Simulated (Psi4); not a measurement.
AlF2, doublet, at a GFN2-xTB geometry (such geometries of metal compounds can be far from the true shape).

The Psi4 input:
```
memory 2 GB

molecule {
0 2
  Al   -0.00451449    0.34922303    0.00195349
  F     1.55484400   -0.23215983   -0.00125071
  F    -1.54832307   -0.27227344   -0.00157100
}

set basis sto-3g
set reference uhf

energy('scf')
print_variables()
```

Q: What does this run give for the total energy, nuclear repulsion energy, dipole moment, number of basis functions, <S^2>?

A: 
```yaml
total_energy: -435.0839 Eh
nuclear_repulsion_energy: 88.2175 Eh
dipole_moment: 0.94 D
number_of_basis_functions: 19
"<S^2>": 0.763
```

These values belong to the state on which the SCF converged, which isn't shown to be the lowest.
